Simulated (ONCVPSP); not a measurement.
**Building the ONCV potential for Ga (PBE, scalar-relativistic).**

ONCVPSP 4.0.1 was run on this input:

```
# ATOM AND REFERENCE CONFIGURATION
# atsym  z   nc   nv     iexc    psfile
  Ga 31.00    6    2        4      upf
#
#   n    l    f
    1    0    2.00
    2    0    2.00
    2    1    6.00
    3    0    2.00
    3    1    6.00
    3    2   10.00
    4    0    1.00
    4    1    2.00
#
# PSEUDOPOTENTIAL AND OPTIMIZATION
# lmax
    2
#
#   l,   rc,      ep,       ncon, nbas, qcut
    0    1.35    0.00    4    7    4.80
    1    2.75    0.00    4    7    3.50
    2    2.55    0.14    4    7    3.50
#
# LOCAL POTENTIAL
# lloc, lpopt,  rc(5),   dvloc0
    4    2    0.95    0.00
#
# VANDERBILT-KLEINMAN-BYLANDER PROJECTORs
# l, nproj, debl
    0    3    0.40
    1    2    3.70
    2    2    1.10
#
# MODEL CORE CHARGE
# icmod, fcfact, rcfact
    3    5.25    1.65
#
# LOG DERIVATIVE ANALYSIS
# epsh1, epsh2, depsh
   -2.00    5.00    0.02
#
# OUTPUT GRID
# rlmax, drl
    6.00    0.01
#
# TEST CONFIGURATIONS
# ncnf
    4
# nvcnf
#   n    l    f
    2
    4    0    2.00
    4    1    1.00
#
    2
    4    0    2.00
    4    1    0.00
#
    2
    4    0    1.00
    4    1    0.00
#
    2
    4    0    0.00
    4    1    3.00
#
```

Command:

```bash
oncvpsp.x < Ga.dat > Ga.out
```

Output (shortened: citation, most of the input echo, consistency checks and plot data are left out):

```
ONCVPSP  (Optimized Norm-Conservinng Vanderbilt PSeudopotential)
scalar-relativistic version 4.0.1

#   n    l    f        energy (Ha)
    1    0    2.00    -3.7601588E+02
    2    0    2.00    -4.6457822E+01
    2    1    6.00    -4.0449858E+01
    3    0    2.00    -5.5146671E+00
    3    1    6.00    -3.7041093E+00
    3    2   10.00    -7.7302955E-01
    4    0    1.00    -3.6910737E-01
    4    1    2.00    -1.2305940E-01

Reference configufation results
  iterations    28
  all-electron total energy (Ha)   -1.94369754D+03

Begin loop to  construct optimized pseudo wave functions
and semi-local pseudopoentials for all angular momenta

   Wellstate for l =  0  n =  5
     eigenvalue =   0.0309
     asymptotic potential =   0.5309
     half-point radius = 13.5964

   Wellstate for l =  0  n =  6
     eigenvalue =   0.4309
     asymptotic potential =   0.9309
     half-point radius =  9.0452

Calculating optimized projector #   1

 for l=   0

    Fraction of norm inside rc  0.110350
    Optimizing pswf for qcut=   4.80 a_B^-1,  ecut=  11.54 Ha

optimize: ERROR ps0norm > uunorm, code will stop
```

The run stopped because the continuity conditions at rc already need more norm inside rc than the all-electron wave has, so norm conservation cannot be met.

The run took about 0.48 s on one core of a shared server CPU.
